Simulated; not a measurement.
# C2H8SiZn: structure from calculated spectroscopic constants

These gas-phase data were calculated for one isomer of C2H8SiZn at B3LYP/6-31G* (harmonic, unscaled wavenumbers; equilibrium rotational constants with average atomic masses):

```
rotational constants            : 13.26, 1.484, 1.378 GHz
all wavenumbers above 1500 cm⁻¹ : 3109, 3108, 3086, 3040, 3039, 2220, 2219, 2211
```

Candidates:

(1) `[CH3][Zn][CH2][SiH3]`, a singlet
(2) `C[SiH2][CH2][ZnH]`, a singlet

**Question.** Which structure fits?

**Answer.** Candidate (1). 3 modes lie between 2000 and 2380 cm⁻¹, one for each Si–H bond, while (2) has 2.

The same quantities for all candidates:

|  | rotational constants (GHz) | wavenumbers above 1500 cm⁻¹ | E above the lowest, B3LYP/6-31G* (kcal/mol) |
| --- | --- | --- | --- |
| (1) | 13.26, 1.484, 1.378 | 3109, 3108, 3086, 3040, 3039, 2220, 2219, 2211 | 0.0 |
| (2) | 16.21, 1.217, 1.163 | 3119, 3119, 3085, 3044, 3038, 2203, 2200, 1855 | 3.1 |

Each candidate is one conformer. Programs: an electronic-structure code.

Cost: 4 timed runs behind this (inputs of 12 atoms) took 27 s to 3 min of wall time each, on 2 threads of Arm Neoverse V1. Launch command: `dft run input.yaml --threads 2 --pin off --max-ram 4350MiB --events-out events.jsonl --progress --plain --runs-dir runs`. The hosts were shared with other jobs. The program was a development build.
